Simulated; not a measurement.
Program: an electronic-structure code.

The input (input.yaml):

```yaml
crystal:
  periodic: [false, false, false]
  atoms:
    - { symbol: O, position_ang: [-0.319309, 1.049109, -0.68287] }
    - { symbol: C, position_ang: [0.462233, -0.025257, 0.037544] }
    - { symbol: Se, position_ang: [-0.818566, -1.300632, 0.790222] }
    - { symbol: H, position_ang: [-0.844064, 0.712636, -1.443349] }
    - { symbol: H, position_ang: [-0.9069, 1.57234, -0.093065] }
    - { symbol: H, position_ang: [1.113313, -0.434136, -0.745493] }
    - { symbol: H, position_ang: [1.042502, 0.537213, 0.779938] }
    - { symbol: H, position_ang: [0.270781, -2.111262, 1.357074] }
total_charge: 1
basis:
  gaussian: { orbitals: def2-SVP }
hamiltonian:
  xc: r2scan
  dispersion: d4
neb:
  order_check: false
  images: 7
  f_tol: 0.05
  max_iterations: 3
  final_atoms:
    - { symbol: O, position_ang: [-0.319309, 1.049109, -0.68287] }
    - { symbol: C, position_ang: [0.462233, -0.025257, 0.037544] }
    - { symbol: Se, position_ang: [-0.818566, -1.300632, 0.790222] }
    - { symbol: H, position_ang: [-0.844064, 0.712636, -1.443349] }
    - { symbol: H, position_ang: [-0.9069, 1.57234, -0.093065] }
    - { symbol: H, position_ang: [1.113313, -0.434136, -0.745493] }
    - { symbol: H, position_ang: [1.042502, 0.537213, 0.779938] }
    - { symbol: H, position_ang: [0.270781, -2.111262, 1.357074] }
  initial_path: idpp
```

Launched with:

```bash
$ dft run input.yaml --threads 2 --pin off --max-ram 3072MiB --backend cpu --events-out ev --progress --plain --runs-dir out
```

What does the program answer?

The input was rejected before any iteration.

```
Error: invalid value for `neb.final_atoms`: is identical to crystal.atoms — the two endpoints must differ for a path to exist
```

The r2SCAN-D4/def2-SVP path search behind this (8 atoms in its input) lasted 0.03 s of wall time on 2 threads of Intel Xeon Platinum 8259CL (Skylake/Cascade Lake). The host was shared with other jobs. The program was a development build.
